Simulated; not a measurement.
Reactions of `CCB(O)OC`.

Isolated molecules relaxed with PBE0-D4/def2-TZVP; ΔE leaves out vibrations. CCSD(T)/CBS is the MP2 limit (def2-TZVPP, def2-QZVPP) plus CCSD(T) − MP2 in def2-TZVPP, frozen cores. This one scheme is used for every species. Elements past krypton have def2 core potentials. For I outer-core shells are correlated without core-valence functions, which leaves a few kJ/mol of doubt a bond. One conformer a species, not always the lowest.

Order these by ΔE at CCSD(T)/CBS, lowest first. (Estimate.)
A. `CCB(O)OC` + `[SiH3]BCl` → `CCB(O)BCl` + `CO[SiH3]`
B. `CCB(O)OC` + `F[SiH2]N[SiH3]` → `CN([SiH3])[SiH2]F` + `CCB(O)O`
C. `CCB(O)OC` + `BC` → `COBO` + `CBCC`
D. `CCB(O)OC` + `COBCN` → `COB(O)OC` + `CCBCN`
E. `CCB(O)OC` + `BC[SiH2]O` → `COB(O)O` + `BC[SiH2]CC`
F. `CCB(O)OC` + `F[SiH2]N[SiH3]` → `C[SiH2]N[SiH2]F` + `CCB(O)O`
G. `CCB(O)OC` + `C[Si]S` → `COB(O)S` + `CC[Si]C`
H. `CCB(O)OC` + `FCI` → `COB(O)F` + `CCCI`

H (-2.16 eV), F (-1.08 eV), E (-0.28 eV), B (-0.15 eV), C (-0.07 eV), D (+0.22 eV), A (+0.59 eV), G (+0.76 eV).

Largest T1 diagnostic: 0.014, for `C[Si]S`.

Wall-clock times of runs on species here: CCSD(T)/def2-TZVPP single point (23 runs), 2 s to 21 min each. They ran on 2 to 4 threads of various AMD EPYC, Arm Neoverse and Intel Xeon processors (where recorded), plus one NVIDIA H100 GPU for 4 of the runs. Some shared hosts and GPUs; development build.
